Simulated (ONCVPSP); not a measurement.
# Building the ONCV potential for curium (Cm) (LDA (Perdew-Zunger), scalar-relativistic).

ONCVPSP 4.0.1 was run on this input:

```
# ATOM AND REFERENCE CONFIGURATION
# atsym  z   nc   nv     iexc    psfile
  Cm 96.00   13    4        3      upf
#
#   n    l    f
    1    0    2.00
    2    0    2.00
    2    1    6.00
    3    0    2.00
    3    1    6.00
    3    2   10.00
    4    0    2.00
    4    1    6.00
    4    2   10.00
    4    3   14.00
    5    0    2.00
    5    1    6.00
    5    2   10.00
    5    3    8.00
    6    0    2.00
    6    1    6.00
    7    0    2.00
#
# PSEUDOPOTENTIAL AND OPTIMIZATION
# lmax
    3
#
#   l,   rc,      ep,       ncon, nbas, qcut
    0    2.60    0.00    4    8    5.50
    1    1.80    0.00    3    7    4.60
    2    2.85    0.12    3    7    3.00
    3    1.65    0.00    4    9   11.10
#
# LOCAL POTENTIAL
# lloc, lpopt,  rc(5),   dvloc0
    4    3    1.55    0.00
#
# VANDERBILT-KLEINMAN-BYLANDER PROJECTORs
# l, nproj, debl
    0    2    3.20
    1    2    2.00
    2    2    1.90
    3    2    1.90
#
# MODEL CORE CHARGE
# icmod, fcfact, rcfact
    3    3.00    1.70
#
# LOG DERIVATIVE ANALYSIS
# epsh1, epsh2, depsh
   -3.00    5.00    0.02
#
# OUTPUT GRID
# rlmax, drl
    6.00    0.01
#
# TEST CONFIGURATIONS
# ncnf
    4
# nvcnf
#   n    l    f
    5
    5    3    7.00
    6    0    2.00
    6    1    6.00
    7    0    2.00
    6    2    1.00
#
    5
    5    3    7.00
    6    0    2.00
    6    1    6.00
    7    0    1.00
    6    2    1.00
#
    5
    5    3    7.00
    6    0    2.00
    6    1    6.00
    7    0    0.00
    6    2    1.00
#
    4
    5    3    6.00
    6    0    2.00
    6    1    6.00
    7    0    0.00
#
```

Command:

```bash
oncvpsp.x < Cm.dat > Cm.out
```

The program printed (shortened: citation, most of the input echo, consistency checks and plot data are left out):

```
ONCVPSP  (Optimized Norm-Conservinng Vanderbilt PSeudopotential)
scalar-relativistic version 4.0.1

#   n    l    f        energy (Ha)
    1    0    2.00    -4.7364990E+03
    2    0    2.00    -9.0030750E+02
    2    1    6.00    -7.3555177E+02
    3    0    2.00    -2.3036342E+02
    3    1    6.00    -1.8514166E+02
    3    2   10.00    -1.4865209E+02
    4    0    2.00    -6.0090743E+01
    4    1    6.00    -4.5357638E+01
    4    2   10.00    -3.1493062E+01
    4    3   14.00    -1.7109807E+01
    5    0    2.00    -1.3578053E+01
    5    1    6.00    -8.9125518E+00
    5    2   10.00    -4.2748289E+00
    5    3    8.00    -1.1834130E-01
    6    0    2.00    -1.9435704E+00
    6    1    6.00    -8.6316117E-01
    7    0    2.00    -1.5092119E-01

Reference configufation results
  iterations    33
  all-electron total energy (Ha)   -3.12105144D+04

Begin loop to  construct optimized pseudo wave functions
and semi-local pseudopoentials for all angular momenta

Calculating optimized projector #   1

 for l=   0

    Fraction of norm inside rc  0.989682
    Optimizing pswf for qcut=   5.50 a_B^-1,  ecut=  15.15 Ha
    Residual kinetic energy error=  4.22D-08 Ha

    Energy error per electron        Cutoff
         Ha          eV             Ha
         0.01000     0.27211        3.05
         0.00100     0.02721        8.16
         0.00010     0.00272       10.46
         0.00001     0.00027       12.10

Calculating optimized projector #   2

 for l=   0

    Fraction of norm inside rc  0.140493
    Optimizing pswf for qcut=   5.50 a_B^-1,  ecut=  15.15 Ha
    Residual kinetic energy error=  2.51D-07 Ha

    Energy error per electron        Cutoff
         Ha          eV             Ha
         0.01000     0.27211        2.64
         0.00100     0.02721        8.14
         0.00010     0.00272       10.77
         0.00001     0.00027       12.71

   Wellstate for l =  1  n =  8
     eigenvalue =   1.1368
     asymptotic potential =   1.6368
     half-point radius =  4.8240

Calculating optimized projector #   1

 for l=   1

    Fraction of norm inside rc  0.605703
    Optimizing pswf for qcut=   4.60 a_B^-1,  ecut=  10.60 Ha
    Residual kinetic energy error=  1.87D-03 Ha

    Energy error per electron        Cutoff
         Ha          eV             Ha
         0.01000     0.27211        5.81
         0.00100     0.02721       16.82
         0.00010     0.00272       53.34

Calculating optimized projector #   2

 for l=   1

    Fraction of norm inside rc  0.071444
    Optimizing pswf for qcut=   4.60 a_B^-1,  ecut=  10.60 Ha
    Residual kinetic energy error=  1.74D-03 Ha

    Energy error per electron        Cutoff
         Ha          eV             Ha
         0.01000     0.27211        4.57
         0.00100     0.02721       11.67
         0.00010     0.00272       32.19
         0.00001     0.00027       56.04

WARNING wellstate: moderately localized bound state found for n= 6 l=  2
WARNING scattering state with energy  0.05000000
WARNING will be used for the first projector

   Wellstate for l =  2  n =  7
     eigenvalue =   0.0500
     asymptotic potential =   0.5500
     half-point radius = 28.7504

   Wellstate for l =  2  n =  8
     eigenvalue =   1.9500
     asymptotic potential =   2.4500
     half-point radius =  4.5410

Calculating optimized projector #   1

 for l=   2

    Fraction of norm inside rc  0.067276
    Optimizing pswf for qcut=   2.99 a_B^-1,  ecut=   4.48 Ha
    Residual kinetic energy error=  2.83D-04 Ha

    Energy error per electron        Cutoff
         Ha          eV             Ha
         0.01000     0.27211        2.23
         0.00100     0.02721        3.71
         0.00010     0.00272        6.52
         0.00001     0.00027       22.30

Calculating optimized projector #   2

 for l=   2

    Fraction of norm inside rc  0.244830
    Optimizing pswf for qcut=   2.99 a_B^-1,  ecut=   4.48 Ha
    Residual kinetic energy error=  4.09D-02 Ha

    Energy error per electron        Cutoff
         Ha          eV             Ha
         0.01000     0.27211        5.16
         0.00100     0.02721        8.71
         0.00010     0.00272       24.49
         0.00001     0.00027       29.94

   Wellstate for l =  3  n =  7
     eigenvalue =   1.7817
     asymptotic potential =   2.2817
     half-point radius =  4.3057

Calculating optimized projector #   1

 for l=   3

    Fraction of norm inside rc  0.778867
    Optimizing pswf for qcut=  11.10 a_B^-1,  ecut=  61.61 Ha
    Residual kinetic energy error=  7.91D-07 Ha

    Energy error per electron        Cutoff
         Ha          eV             Ha
         0.01000     0.27211       38.95
         0.00100     0.02721       45.86
         0.00010     0.00272       51.57
         0.00001     0.00027       56.25

Calculating optimized projector #   2

 for l=   3

    Fraction of norm inside rc  0.070710
    Optimizing pswf for qcut=  11.10 a_B^-1,  ecut=  61.61 Ha
    Residual kinetic energy error=  5.57D-07 Ha

    Energy error per electron        Cutoff
         Ha          eV             Ha
         0.01000     0.27211       36.02
         0.00100     0.02721       44.55
         0.00010     0.00272       51.14
         0.00001     0.00027       56.24

Construct Vanderbilt / Kleinmman-Bylander projectors

B matrix Hermiticity error, ll=   0
   1   2    1.8657E-04

  Orthonormal projector coefficients  5.9324E+00  1.2709E+00

B matrix Hermiticity error, ll=   1
   1   2   -2.2337E-04

  Orthonormal projector coefficients  6.4907E+00  1.6026E+00

B matrix Hermiticity error, ll=   2
   1   2    4.4709E-05

  Orthonormal projector coefficients -4.5410E+00  2.7070E+00

B matrix Hermiticity error, ll=   3
   1   2   -3.0356E-04

  Orthonormal projector coefficients -9.2643E+00 -2.3869E+00

Model core correction analysis
  based on d2Exc/dn_idn_j

d2excae - all-electron derivatives

   -1.397817D-02   -1.413988D-02   -1.108556D-02   -2.457440D-03
   -1.413954D-02   -1.949996D-02   -1.580244D-02   -1.474171D-03
   -1.108499D-02   -1.580221D-02   -1.758055D-02   -3.734859D-03
   -2.456944D-03   -1.474130D-03   -3.734391D-03   -2.261780D-02

d2excps - pseudofunction derivatives with no core correction

   -2.625209D-02   -2.437931D-02   -1.588684D-02   -3.113574D-03
   -2.437972D-02   -2.741712D-02   -1.705744D-02   -2.176612D-03
   -1.588736D-02   -1.705722D-02   -1.916514D-02   -3.858962D-03
   -3.113115D-03   -2.176731D-03   -3.858497D-03   -2.267736D-02

rms 2nd derivative error    5.458344E-03

rmatch, rhocmatch    1.0327   11.2427

Teter function model core charge with specified parameters

d2excps - pseudofunction derivatives with core correction

   -1.646549D-02   -1.522240D-02   -1.117784D-02   -2.545507D-03
   -1.522241D-02   -1.586523D-02   -1.200995D-02   -1.434242D-03
   -1.117777D-02   -1.200989D-02   -1.490074D-02   -3.603304D-03
   -2.545016D-03   -1.434198D-03   -3.602833D-03   -2.259945D-02

rms 2nd derivative error    1.899988E-03

Pseudoatom total energy  -97.528447

Diagnostic tests using Vanderbilt-Kleinman-Bylander pseudopotentials
  1 or more projectors used as specified by nproj input data

   l    rcore       rmatch      e in        delta e   norm test  slope test

   0   2.6101681   2.6894184  -1.9435704   0.0000008   1.0001786   1.0001633
   0   2.6101681   2.6894184  -0.1509212   0.0000004   1.0000197   1.0000157

   1   1.8013316   1.8560239  -0.8631612   0.0001049   1.0001240   1.0003501
   1   1.8013316   1.8560239   1.1368388  -0.0000061   1.0004530   1.0004530

   2   2.8552108   2.9419012   0.0500000  -0.0000661   1.0000287   1.0000287
   2   2.8552108   2.9419012   1.9500000   0.0000411   1.0008179   1.0008179

   3   1.6566163   1.7069148  -0.1183413   0.0000000   1.0002051   1.0001987
   3   1.6566163   1.7069148   1.7816587   0.0000401   1.0004001   1.0004001

 Testing for bound ghosts
   n   l    E NL Schr. Eq   E Basis Diag.   E Cutoff

   1   0       -1.943570       -1.943569     39.05
   2   0       -0.150921       -0.142820     39.05

   2   1       -0.863056       -0.862818     68.43

   3   2       -0.044771       -0.039684     31.69

   4   3       -0.118341       -0.116435    179.96

 Testing for highly-localized positive-energy ghosts
       l    <radius>/rc     E Basis Diag.   E Cutoff

       1        0.998155        6.285684     68.43  WARNING - GHOST(+)

       2        0.363555        1.386277     31.69  WARNING - GHOST(+)

Test configuration 0

   n   l     f        eae           eps        diff
   1   0  2.0000-4736.49902070
   2   0  2.0000 -900.30749848
   2   1  6.0000 -735.55176940
   3   0  2.0000 -230.36341579
   3   1  6.0000 -185.14166222
   3   2 10.0000 -148.65208586
   4   0  2.0000  -60.09074342
   4   1  6.0000  -45.35763841
   4   2 10.0000  -31.49306246
   4   3 14.0000  -17.10980726
   5   0  2.0000  -13.57805290
   5   1  6.0000   -8.91255176
   5   2 10.0000   -4.27482894
   5   3  8.0000   -0.11834130   -0.11834130    4.88D-09
   6   0  2.0000   -1.94357038   -1.94356961    7.71D-07
   6   1  6.0000   -0.86316117   -0.86305627    1.05D-04
   7   0  2.0000   -0.15092119   -0.15092081    3.78D-07

    Total energies and differences
      AE_ref= -3.12105144D+04  AE_tst= -3.12105144D+04  dif=  0.00D+00
      PS_ref= -9.75284471D+01  PS_tst= -9.75284471D+01  dif= -7.74D-12
      PSP excitation error=  7.74D-12

Test configuration 1

   n   l     f        eae           eps        diff
   1   0  2.0000-4736.66831508
   2   0  2.0000 -900.48458594
   2   1  6.0000 -735.72836616
   3   0  2.0000 -230.55079794
   3   1  6.0000 -185.32906263
   3   2 10.0000 -148.83893175
   4   0  2.0000  -60.27667764
   4   1  6.0000  -45.54321494
   4   2 10.0000  -31.67859608
   4   3 14.0000  -17.29645621
   5   0  2.0000  -13.76126640
   5   1  6.0000   -9.09258181
   5   2 10.0000   -4.44770174
   5   3  7.0000   -0.25423265   -0.25553825   -1.31D-03
   6   0  2.0000   -2.06808950   -2.08028406   -1.22D-02
   6   1  6.0000   -0.95910777   -0.96117017   -2.06D-03
   7   0  2.0000   -0.17311249   -0.17373372   -6.21D-04
   6   2  1.0000   -0.08012597   -0.07881584    1.31D-03

    Total energies and differences
      AE_ref= -3.12105144D+04  AE_tst= -3.12103895D+04  dif=  1.25D-01
      PS_ref= -9.75284471D+01  PS_tst= -9.74041911D+01  dif=  1.24D-01
      PSP excitation error=  6.50D-04

Test configuration 2

   n   l     f        eae           eps        diff
   1   0  2.0000-4736.90858480
   2   0  2.0000 -900.72384963
   2   1  6.0000 -735.96763944
   3   0  2.0000 -230.78969367
   3   1  6.0000 -185.56795772
   3   2 10.0000 -149.07780123
   4   0  2.0000  -60.51567793
   4   1  6.0000  -45.78222347
   4   2 10.0000  -31.91758936
   4   3 14.0000  -17.53540797
   5   0  2.0000  -14.00021275
   5   1  6.0000   -9.33157654
   5   2 10.0000   -4.68677461
   5   3  7.0000   -0.49305444   -0.49520778   -2.15D-03
   6   0  2.0000   -2.30769600   -2.32072732   -1.30D-02
   6   1  6.0000   -1.19800471   -1.20007067   -2.07D-03
   7   0  1.0000   -0.37443114   -0.37531122   -8.80D-04
   6   2  1.0000   -0.29754640   -0.29591656    1.63D-03

    Total energies and differences
      AE_ref= -3.12105144D+04  AE_tst= -3.12101180D+04  dif=  3.96D-01
      PS_ref= -9.75284471D+01  PS_tst= -9.71318757D+01  dif=  3.97D-01
      PSP excitation error= -2.38D-04

Test configuration 3

psatom: WARNING lschvkbb convergence error n,l,iter=   4   3   3
ea(ii),et,emin,emax -1.183413E-01 -1.301754E-01 -1.301754E-01 -1.301754E-01
run_config: WARNING for fully non-local PS atom, stg. 1
 WARNING no output for configuration 4

Test configuration 4

psatom: WARNING lschvkbb convergence error n,l,iter=   4   3   3
ea(ii),et,emin,emax -1.183413E-01 -1.301754E-01 -1.301754E-01 -1.301754E-01
run_config: WARNING for fully non-local PS atom, stg. 1
 WARNING no output for configuration 5
```

The run took about 5.7 s on one core of a shared server CPU.
